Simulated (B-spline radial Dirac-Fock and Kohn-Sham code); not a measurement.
**Electron momentum distribution of No⁴⁰⁺: Compton profiles**

System: the No⁴⁰⁺ ion, [Kr] 4d10 4f14 5s2.

Model: the impulse approximation on configuration-average Dirac-Fock orbitals. Program: a radial finite-basis atomic code. pz is in atomic units of momentum; subshell profiles are per electron, for a selection of subshells; open shells are spread over both j values by their weights.

```
 pz   J total   J 2p3/2   J 3s1/2   J 3p1/2   J 5s1/2
  0     2.555    0.0135    0.0497    0.0288     0.160
0.3     2.550    0.0135    0.0497    0.0288     0.158
0.4     2.546    0.0135    0.0496    0.0288     0.156
0.5     2.540    0.0135    0.0496    0.0288     0.154
0.6     2.534    0.0135    0.0495    0.0288     0.151
0.8     2.518    0.0135    0.0493    0.0288     0.144
  1     2.498    0.0135    0.0491    0.0288     0.136
1.2     2.475    0.0135    0.0489    0.0288     0.127
1.4     2.449    0.0135    0.0486    0.0288     0.117
1.6     2.421    0.0135    0.0482    0.0288     0.107
1.8     2.393    0.0135    0.0478    0.0288    0.0964
  2     2.363    0.0135    0.0474    0.0288    0.0859
2.5     2.290    0.0135    0.0461    0.0287    0.0623
  3     2.220    0.0135    0.0446    0.0287    0.0442
  4     2.097    0.0135    0.0410    0.0286    0.0264
  5     1.975    0.0135    0.0368    0.0283    0.0238
  7     1.662    0.0134    0.0277    0.0271    0.0188
 10     1.148    0.0133    0.0157    0.0234   0.00498
 15    0.6153    0.0126   0.00550    0.0144   0.00316
 20    0.3582    0.0114   0.00381   0.00675  0.000955
 30    0.1488   0.00798   0.00300   0.00134  0.000351
 40   0.07360   0.00476   0.00119   0.00102  0.000182
 60   0.02479   0.00140  0.000145  0.000678  1.71e-05
100  0.006287  0.000135  9.82e-05  0.000134  9.44e-06
```

J(0) = 2.555. The 5s1/2 subshell gives the largest part, 13 %.

Mean momentum ⟨p⟩ by subshell (a.u.): 1s1/2 138, 2s1/2 49.0, 2p1/2 62.9, 2p3/2 46.8, 3s1/2 23.7, 3p1/2 28.2, 3p3/2 23.4, 3d3/2 28.1, 3d5/2 26.8, 4s1/2 13.0, 4p1/2 14.6, 4p3/2 12.7, 4d3/2 14.4, 4d5/2 13.9, 4f5/2 15.5, 4f7/2 15.3, 5s1/2 7.85.

Values without a named source are computed, but for edge energies of neutral atoms, which are taken from tables.
